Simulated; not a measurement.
Results of a calculation; reference values are marked as such.
Species: Es III. Configuration: [Rn] 5f11.

Level of theory: Dirac Kohn-Sham, LDA (Slater exchange, Perdew-Zunger correlation), spin-unpolarised, spherical densities, point nucleus; open shells fill j = l - 1/2 first (a radial shooting solver on a logarithmic mesh with Libxc functionals).

Energy parts (eV):
part                       energy
total                  -924909.27
kinetic                1189922.55
electron-nucleus      -2440251.37
Hartree                 339938.24
exchange-correlation    -14518.69

Orbitals (lengths in bohr, moments of r in powers of bohr):
| orbital | occ. | eigenvalue (eV) | <1/r> | small-component weight |
|---|---|---|---|---|
| 1s1/2 | 2 | -138885.7 | 141.8 | 1.52e-01 |
| 2s1/2 | 2 | -26699.58 | 36.45 | 3.64e-02 |
| 2p1/2 | 2 | -25797.11 | 36.27 | 3.65e-02 |
| 2p3/2 | 4 | -20245.18 | 24.82 | 2.98e-02 |
| 3s1/2 | 2 | -6902.159 | 13.11 | 1.26e-02 |
| 3p1/2 | 2 | -6493.688 | 12.98 | 1.26e-02 |
| 3p3/2 | 4 | -5189.824 | 9.936 | 1.06e-02 |
| 3d3/2 | 4 | -4565.367 | 9.843 | 1.05e-02 |
| 3d5/2 | 6 | -4313.179 | 9.282 | 1.00e-02 |
| 4s1/2 | 2 | -1839.778 | 5.619 | 4.71e-03 |
| 4p1/2 | 2 | -1652.363 | 5.499 | 4.61e-03 |
| 4p3/2 | 4 | -1299.770 | 4.451 | 3.84e-03 |
| 4d3/2 | 4 | -1008.674 | 4.281 | 3.62e-03 |
| 4d5/2 | 6 | -945.8382 | 4.082 | 3.45e-03 |
| 4f5/2 | 6 | -561.8592 | 3.843 | 3.11e-03 |
| 4f7/2 | 8 | -544.5163 | 3.768 | 3.03e-03 |
| 5s1/2 | 2 | -431.7911 | 2.549 | 1.63e-03 |
| 5p1/2 | 2 | -355.0872 | 2.433 | 1.53e-03 |
| 5p3/2 | 4 | -264.0522 | 2.030 | 1.24e-03 |
| 5d3/2 | 4 | -153.1753 | 1.810 | 1.02e-03 |
| 5d5/2 | 6 | -139.7239 | 1.730 | 9.54e-04 |
| 5f5/2 | 6 | -19.9481 | 1.194 | 4.91e-04 |
| 5f7/2 | 5 | -18.1561 | 1.153 | 4.63e-04 |
| 6s1/2 | 2 | -72.6372 | 1.055 | 3.90e-04 |
| 6p1/2 | 2 | -50.0726 | 0.9321 | 3.10e-04 |
| 6p3/2 | 4 | -36.1503 | 0.7575 | 2.15e-04 |
| 6d3/2 | 0 | -13.7983 | 0.4927 | 8.65e-05 |
| 6d5/2 | 0 | -12.9997 | 0.4662 | 7.72e-05 |
| 7s1/2 | 0 | -15.6999 | 0.3923 | 6.12e-05 |

The highest occupied level is 5f7/2 at -18.156 eV. Summed over all electrons, <r^2> = 53.44 bohr^2, which gives a Langevin (diamagnetic) susceptibility term of -42.3 x 10^-6 cm^3/mol.

The run behind this took 0.18 s on one thread (processor not recorded).
